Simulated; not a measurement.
A set of 12 reactions (silylene extrusion), with CCSD(T)/CBS values in kJ/mol:

```tsv
reaction	ΔE
`CO[SiH](Cl)O[SiH3]` → `CO[Si]Cl` + `O[SiH3]`	267.0
`F[Si](F)(Cl)Br` → `FBr` + `F[Si]Cl`	630.1
`F[SiH2]C(F)[SiH3]` → `FC[SiH3]` + `F[SiH]`	193.5
`Cl[SiH2][GeH3]` → `[Cl][GeH3]` + `[SiH2]`	275.7
`BN[SiH2]O` → `BN` + `O[SiH]`	243.7
`CC[SiH2]F` → `CC[Si]F` + H₂	215.7
`N[SiH](Br)CF` → `NCF` + `[SiH]Br`	268.6
`C#C[SiH2]S` → `C#CS` + `[SiH2]`	371.8
`N[SiH](N)Cl` → `NN` + `[SiH]Cl`	511.4
`C=C[SiH](F)N[SiH2]Cl` → `C=CN[SiH2]Cl` + `F[SiH]`	334.4
`C[SiH2][SiH2]Br` → `[SiH3]Br` + `C[SiH]`	238.2
`NC([SiH3])[SiH2]O` → `NC[SiH2]O` + `[SiH2]`	225.9
```

Gas-phase electronic energies from the program, PBE0-D4/def2-TZVP geometries. CCSD(T)/CBS is the MP2 limit (def2-TZVPP, def2-QZVPP) plus CCSD(T) − MP2 in def2-TZVPP, frozen cores. This one scheme is used for every species. Functionals use def2-TZVPP. B3LYP here is the variant with VWN-RPA as its local correlation; programs differ in this. For Br, Ge outer-core shells are correlated without core-valence functions, which leaves a few kJ/mol of doubt a bond. Scalar relativity is left out up to krypton. One conformer a species, not always the lowest.

Task: Give the mean, mean absolute and largest difference (level minus CCSD(T)/CBS, kJ/mol) for: PBE-D4, r2SCAN-D4, PBE0-D4, ωB97X-V, ωB97M-V, PBE0, B3LYP, MP2/def2-TZVPP, CCSD/def2-TZVPP, MP2/def2-QZVPP, SCS-MP2/def2-QZVPP, HF/CBS(def2), MP2/CBS(def2), CCSD/CBS(def2). (Estimate.)

Result: Computed: 
| level | mean | mean absolute | largest |
| --- | --- | --- | --- |
| PBE-D4 | -13.8 | 18.1 | -49.1 |
| r2SCAN-D4 | 13.3 | 13.3 | 20.8 |
| PBE0-D4 | 2.9 | 7.5 | 18.9 |
| ωB97X-V | 4.1 | 6.3 | 10.6 |
| ωB97M-V | -10.1 | 10.1 | -23.8 |
| PBE0 | -5.3 | 9.3 | -17.7 |
| B3LYP | -27.4 | 27.4 | -51.9 |
| MP2/def2-TZVPP | 12.7 | 12.7 | 25.1 |
| CCSD/def2-TZVPP | -8.8 | 9.1 | -16.8 |
| MP2/def2-QZVPP | 17.1 | 17.1 | 29.9 |
| SCS-MP2/def2-QZVPP | 5.0 | 5.6 | 10.6 |
| HF/CBS(def2) | -9.7 | 17.2 | -35.4 |
| MP2/CBS(def2) | 20.2 | 20.2 | 35.0 |
| CCSD/CBS(def2) | -1.3 | 3.2 | -5.9 |

The largest T1 diagnostic in the set is 0.016, for `O[SiH]` (customary mark 0.02).

CCSD(T)/CBS is a level of theory with its own doubt, and the functionals carry their triple-zeta basis error, so these figures describe this set and don't rank the functionals.

Wall-clock times of runs on species here (2 to 14 atoms): PBE0-D4/def2-TZVPP single point (33 runs), 0.05 to 11 s each on 2 to 4 threads, plus one NVIDIA H100 GPU for 2 of the runs; B97M-V/def2-TZVPP single point (27 runs), 0.15 to 13 s each on 2 to 4 threads; PBE0-D4/def2-TZVP relaxation (33 runs), 0.15 to 89 s each on 2 to 4 threads, plus one NVIDIA H100 GPU for 3 of the runs; PBE0-D4/def2-TZVP vibrational analysis (27 runs), 0.15 s to 2.7 min each on 2 to 4 threads, plus one NVIDIA H100 GPU for one of the runs. They ran on various AMD EPYC and Arm Neoverse processors (where recorded). Some hosts and some GPUs were shared, and the program was a development build.
